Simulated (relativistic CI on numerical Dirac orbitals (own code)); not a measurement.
## Inner-shell lines of Bk85+

These numbers are calculated, not measured: Dirac-Coulomb-Breit CI, separate exchange-only KLI orbitals for each configuration, QED by a radiative potential, valence Slater integrals scaled by 0.9 (own radial code, finite nucleus).

CI space (outside the closed core 2s2 2p6): 1s2 3s2, 1s 3s2 3p, 1s 3s2 4p, 1s 3s 3p 4p, 1s2 3s 3p, 1s 3s 3p2. Levels of other configurations are missing.

The table holds the strongest lines. The upper levels have an inner-shell vacancy. Auger decay, open to those above the ionisation limit, is not computed, and radiative decays to configurations outside the model are missing too. Absolute energies can be off by a few tenths of a per cent, and at this charge the scaling can make term splittings too narrow, so close lines can change order. LS names give the leading component, which can be well under half, for lower levels too. Brackets number the levels in order of energy.

| λ (Å) | Upper | Lower | A (s⁻¹) | gA (s⁻¹) |
| --- | --- | --- | --- | --- |
| 0.0977171 | 1s 3s 3p2 5P_1 [8] | 1s2 3s 3p 3P°_1 [3] | 6.93e+15 | 2.08e+16 |
| 0.0976954 | 1s 3s 3p2 5P_2 [12] | 1s2 3s 3p 3P°_2 [4] | 4.53e+15 | 2.26e+16 |
| 0.0976939 | 1s 3s2 3p 3P°_1 [6] | 1s2 3s2 1S_0 [1] | 7.22e+15 | 2.16e+16 |
| 0.097693 | 1s 3s 3p2 3D_2 [15] | 1s2 3s 3p 1P°_1 [5] | 4.00e+15 | 2.00e+16 |
| 0.0976874 | 1s 3s 3p2 3D_3 [13] | 1s2 3s 3p 3P°_2 [4] | 7.02e+15 | 4.92e+16 |
| 0.0976795 | 1s 3s 3p2 1P_1 [17] | 1s2 3s 3p 1P°_1 [5] | 6.71e+15 | 2.01e+16 |
| 0.0976735 | 1s 3s 3p2 3P_1 [14] | 1s2 3s 3p 3P°_2 [4] | 6.04e+15 | 1.81e+16 |
| 0.0976673 | 1s 3s 3p2 3P_0 [9] | 1s2 3s 3p 3P°_1 [3] | 1.14e+16 | 1.14e+16 |
| 0.0976515 | 1s 3s 3p2 1D_2 [18] | 1s2 3s 3p 1P°_1 [5] | 3.18e+15 | 1.59e+16 |
| 0.0966253 | 1s 3s 3p2 3P_1 [14] | 1s2 3s 3p 3P°_1 [3] | 4.75e+15 | 1.43e+16 |
| 0.0966087 | 1s 3s 3p2 3P_1 [14] | 1s2 3s 3p 3P°_0 [2] | 1.01e+16 | 3.03e+16 |
| 0.0966071 | 1s 3s 3p2 3D_2 [15] | 1s2 3s 3p 3P°_1 [3] | 1.00e+16 | 5.02e+16 |
| 0.0965969 | 1s 3s 3p2 3P_0 [16] | 1s2 3s 3p 3P°_1 [3] | 1.48e+16 | 1.48e+16 |
| 0.0965939 | 1s 3s 3p2 1P_1 [17] | 1s2 3s 3p 3P°_1 [3] | 7.70e+15 | 2.31e+16 |
| 0.096592 | 1s 3s 3p2 5P_3 [20] | 1s2 3s 3p 3P°_2 [4] | 3.97e+15 | 2.78e+16 |
| 0.0965773 | 1s 3s 3p2 1P_1 [17] | 1s2 3s 3p 3P°_0 [2] | 4.72e+15 | 1.42e+16 |
| 0.0965771 | 1s 3s2 3p 1P°_1 [11] | 1s2 3s2 1S_0 [1] | 1.51e+16 | 4.53e+16 |
| 0.0965668 | 1s 3s 3p2 1P_1 [23] | 1s2 3s 3p 1P°_1 [5] | 1.91e+16 | 5.73e+16 |
| 0.0965665 | 1s 3s 3p2 1D_2 [18] | 1s2 3s 3p 3P°_1 [3] | 4.28e+15 | 2.14e+16 |
| 0.0965599 | 1s 3s 3p2 3P_2 [21] | 1s2 3s 3p 3P°_2 [4] | 1.98e+16 | 9.90e+16 |
| 0.0965504 | 1s 3s 3p2 3P_2 [24] | 1s2 3s 3p 1P°_1 [5] | 4.81e+15 | 2.41e+16 |
| 0.0965459 | 1s 3s 3p2 3S_1 [22] | 1s2 3s 3p 3P°_2 [4] | 9.44e+15 | 2.83e+16 |
| 0.0965347 | 1s 3s 3p2 1S_0 [25] | 1s2 3s 3p 1P°_1 [5] | 1.09e+16 | 1.09e+16 |
| 0.0931058 | 1s 3s 3p 4p 3D_2 [28] | 1s2 3s 3p 3P°_1 [3] | 2.63e+15 | 1.31e+16 |
| 0.0930568 | 1s 3s 3p 4p 3D_3 [44] | 1s2 3s 3p 3P°_2 [4] | 2.65e+15 | 1.85e+16 |
| 0.0926873 | 1s 3s 3p 4p 3D_2 [39] | 1s2 3s 3p 3P°_1 [3] | 2.95e+15 | 1.47e+16 |
| 0.0926498 | 1s 3s 3p 4p 3P_2 [53] | 1s2 3s 3p 3P°_2 [4] | 3.19e+15 | 1.60e+16 |
| 0.0926463 | 1s 3s 3p 4p 5P_3 [54] | 1s2 3s 3p 3P°_2 [4] | 2.84e+15 | 1.99e+16 |
| 0.0926413 | 1s 3s 3p 4p 3P_1 [55] | 1s2 3s 3p 3P°_2 [4] | 5.76e+15 | 1.73e+16 |
| 0.0926406 | 1s 3s2 4p 1P°_1 [35] | 1s2 3s2 1S_0 [1] | 6.17e+15 | 1.85e+16 |
| 0.0926386 | 1s 3s 3p 4p 3D_2 [60] | 1s2 3s 3p 1P°_1 [5] | 2.90e+15 | 1.45e+16 |
| 0.0926371 | 1s 3s 3p 4p 3D_2 [43] | 1s2 3s 3p 3P°_1 [3] | 3.10e+15 | 1.55e+16 |
| 0.0926279 | 1s 3s 3p 4p 3D_3 [56] | 1s2 3s 3p 3P°_2 [4] | 2.06e+15 | 1.45e+16 |
| 0.0926225 | 1s 3s 3p 4p 3P_2 [58] | 1s2 3s 3p 3P°_2 [4] | 2.38e+15 | 1.19e+16 |
| 0.092621 | 1s 3s 3p 4p 1P_1 [63] | 1s2 3s 3p 1P°_1 [5] | 4.29e+15 | 1.29e+16 |

The calculation behind this took 0.4 s of wall time on one thread (processor not recorded).
